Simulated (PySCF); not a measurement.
Isomers of C5H11FO2Si, mass 150.051 u with the commonest isotopes. Method: PBE0/pcSseg-1 in PySCF (dipole) on a GFN2-xTB geometry, gas phase. One conformer each, none proved a minimum here; rigid rotors.

Task: Order these by dipole moment, largest first.
A. `[CH2:1]=[CH:2][CH2:3][Si:4]([F:5])([O:6][CH3:7])[O:8][CH3:9]` with C1–C2–C3–Si4 -110°, C2–C3–Si4–F5 -59°, C3–Si4–O6–C7 -178°, C3–Si4–O8–C9 -61°
B. `[CH3:1][O:2]/[CH:3]=[C:4](/[CH3:5])[O:6][SiH2:7][CH2:8][F:9]` with C1–O2–C3–C4 141°, C3–C4–O6–Si7 -4°, C4–O6–Si7–C8 -177°, O6–Si7–C8–F9 -179°
C. `[CH3:1][O:2]/[CH:3]=[C:4](/[CH2:5][CH2:6][F:7])[SiH2:8][OH:9]` with C1–O2–C3–C4 -178°, C3–C4–C5–C6 -90°, C4–C5–C6–F7 66°, C3–C4–Si8–O9 17°, C4–Si8–O9–H -21°
D. `[CH3:1]/[C:2](=[CH:3]/[CH2:4][OH:5])[O:6][SiH2:7][CH2:8][F:9]` with C2–C3–C4–O5 -113°, C3–C4–O5–H 54°, C1–C2–O6–Si7 -80°, C2–O6–Si7–C8 -62°, O6–Si7–C8–F9 57°

Result: B (3.95 D), D (3.08 D), C (2.89 D), A (1.23 D).

Task: Order these by rotational constant C, largest first.
A. `[CH3:1]/[C:2](=[CH:3]/[CH2:4][OH:5])[O:6][SiH2:7][CH2:8][F:9]` with C2–C3–C4–O5 -113°, C3–C4–O5–H 54°, C1–C2–O6–Si7 -80°, C2–O6–Si7–C8 -62°, O6–Si7–C8–F9 57°
B. `[CH3:1][O:2]/[CH:3]=[C:4](/[CH3:5])[O:6][SiH2:7][CH2:8][F:9]` with C1–O2–C3–C4 141°, C3–C4–O6–Si7 -4°, C4–O6–Si7–C8 -177°, O6–Si7–C8–F9 -179°
C. `[CH3:1][O:2]/[CH:3]=[C:4](/[CH2:5][CH2:6][F:7])[SiH2:8][OH:9]` with C1–O2–C3–C4 -178°, C3–C4–C5–C6 -90°, C4–C5–C6–F7 66°, C3–C4–Si8–O9 17°, C4–Si8–O9–H -21°

Result: A (792.7 MHz), C (667.9 MHz), B (574.6 MHz).

Task: Order these by radius of gyration √(Σ m r²/M), smallest first.
A. `[CH3:1][O:2]/[CH:3]=[C:4](/[CH3:5])[O:6][SiH2:7][CH2:8][F:9]` with C1–O2–C3–C4 141°, C3–C4–O6–Si7 -4°, C4–O6–Si7–C8 -177°, O6–Si7–C8–F9 -179°
B. `[CH3:1]/[C:2](=[CH:3]/[CH2:4][OH:5])[O:6][SiH2:7][CH2:8][F:9]` with C2–C3–C4–O5 -113°, C3–C4–O5–H 54°, C1–C2–O6–Si7 -80°, C2–O6–Si7–C8 -62°, O6–Si7–C8–F9 57°
C. `[CH3:1][O:2]/[CH:3]=[C:4](/[CH2:5][CH2:6][F:7])[SiH2:8][OH:9]` with C1–O2–C3–C4 -178°, C3–C4–C5–C6 -90°, C4–C5–C6–F7 66°, C3–C4–Si8–O9 17°, C4–Si8–O9–H -21°

Result: B (2.177 Å), C (2.324 Å), A (2.438 Å).

```tsv
SMILES	point group	Ia (u·Å²)	Ib (u·Å²)	Ic (u·Å²)	κ	μa (D)	μb (D)	μc (D)
C/C(=C/CO)O[SiH2]CF	C1	369.31	415.67	637.51	0.47	2.75	1.37	0.13
C=CC[Si](F)(OC)OC	C1	252.07	541.00	630.37	-0.78	0.16	0.97	0.74
CO/C=C(/CCF)[SiH2]O	C1	359.75	504.02	756.71	-0.09	0.38	2.44	1.51
CO/C=C(/C)O[SiH2]CF	C1	263.75	640.17	879.54	-0.68	3.85	0.31	0.81
```

Cost: 4 timed runs behind this (PBE0/pcSseg-1 NMR shielding; inputs of 20 atoms) needed 34 to 60 s of wall time each, on one thread of Arm Neoverse V1 or Arm Neoverse V2. The hosts were shared, so the times are rough.
